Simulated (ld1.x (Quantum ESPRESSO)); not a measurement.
## PBE PAW dataset for ytterbium (Yb), scalar-relativistic all-electron reference.

| Property | Result |
| --- | --- |
| Element | Yb |
| Generator | ld1.x (Quantum ESPRESSO) 7.5 |
| Type | PAW |
| Functional | PBE |
| Relativity | scalar-relativistic |
| Frozen core | [Kr] 4d10 4f14 |
| Valence charge | 10 |
| Reference configuration | 5s2 5p6 5d0 6s2 6p0 |
| Partial waves | 5s (bound): rcut 1.65, rcutus 2.20 bohr; 6s (bound): rcut 1.65, rcutus 2.20 bohr; 5p (bound): rcut 1.78, rcutus 1.88 bohr; 6p (bound, empty): rcut 1.78, rcutus 1.88 bohr; 5d (bound, empty): rcut 2.60, rcutus 2.85 bohr; 5d channel at 0.8 Ry: rcut 2.60, rcutus 2.85 bohr |
| Local potential | all-electron potential smoothed inside 2.80 bohr (lloc = -1) |
| Core correction | Bessel-smoothed model core inside 1.30 bohr |
| Augmentation charge | GAUSS, radius 1.65 bohr |

All-electron outer shells of the reference configuration (PBE, scalar-relativistic, ld1.x):

```json
{"shell": "4d", "level (eV)": "-177.93", "outermost node (bohr)": "0.24", "outermost maximum (bohr)": "0.49"}
{"shell": "5s", "level (eV)": "-54.92", "outermost node (bohr)": "0.58", "outermost maximum (bohr)": "1.07"}
{"shell": "5p", "level (eV)": "-27.42", "outermost node (bohr)": "0.62", "outermost maximum (bohr)": "1.24"}
{"shell": "6s", "level (eV)": "-3.92", "outermost node (bohr)": "1.47", "outermost maximum (bohr)": "3.28"}
{"shell": "4f", "level (eV)": "-3.01", "outermost node (bohr)": "–", "outermost maximum (bohr)": "0.49"}
{"shell": "6p", "level (eV)": "-1.11", "outermost node (bohr)": "1.81", "outermost maximum (bohr)": "4.66"}
{"shell": "5d", "level (eV)": "-0.67", "outermost node (bohr)": "0.70", "outermost maximum (bohr)": "2.12"}
```

Calculated quality:

- Cutoffs needed: 25 Ry and 40 Ry (the cutoffs (Ry, on a coarse ladder) from which the occupation-weighted sum of valence levels, in a spherical-Bessel basis at the reference potential, stays within 10 and 1 mRy of its value at 400 Ry)
- Ghost test: no extra level below or beside the all-electron valence levels (s, p, d, f tested) (spherical-Bessel basis up to 400 Ry, 20 bohr box)
- Configuration tests: test run stopped at test 2 of 7 (negative rho)
- Lowest eigenvalue of the overlap operator: 0.11 (s channel)

Generation and tests took about 3.2 s on one core of a shared server CPU.
